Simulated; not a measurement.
Results of a calculation; reference values are marked as such.
Mt, 109 electrons, occupied as [Rn] 5f14 6d7 7s2 (a chosen configuration; the ground configuration is not known). Code: a radial shooting solver on a logarithmic mesh with Libxc functionals. Model: scalar-relativistic Kohn-Sham, r2SCAN, spin-polarised, spherical densities, finite nucleus; open shells are filled with parallel spins first (spin-orbit coupling, left out, can overturn this in heavy ions); meta-GGA in the generalised Kohn-Sham scheme; Fermi nuclear charge, rms radius 6.02 fm (estimated from 0.836 A^(1/3) + 0.57 fm).

Unscreened Slater integrals over Kohn-Sham orbitals (eV). They are taken over the spin-up orbitals.

\begin{tabular}{lr}
integral & value \\ \hline
F0(6d,6d) & 12.690 \\
F2(6d,6d) & 6.6086 \\
F4(6d,6d) & 4.3694 \\
F0(6d,7s) & 10.487 \\
G2(6d,7s) & 3.8230 \\
F0(6d,5f) & 16.156 \\
F2(6d,5f) & 4.5766 \\
F4(6d,5f) & 2.2425 \\
G1(6d,5f) & 1.6302 \\
G3(6d,5f) & 1.4208 \\
G5(6d,5f) & 1.1326 \\
F0(7s,7s) & 9.3569 \\
F0(7s,5f) & 12.027 \\
G3(7s,5f) & 0.51066 \\
F0(5f,5f) & 31.675 \\
F2(5f,5f) & 16.075 \\
F4(5f,5f) & 10.682 \\
F6(5f,5f) & 7.9242 \\
\end{tabular}

Derived for the open shells (J is the average intra-shell exchange parameter used in DFT+U). 6d: Racah B = F2/49 - 5 F4/441 = 0.08533 eV, C = 35 F4/441 = 0.3468 eV, C/B = 4.06, F4/F2 = 0.661, J = (F2 + F4)/14 = 0.7841 eV.

The run behind this took 0.3 s (wall time) on one thread (processor not recorded).
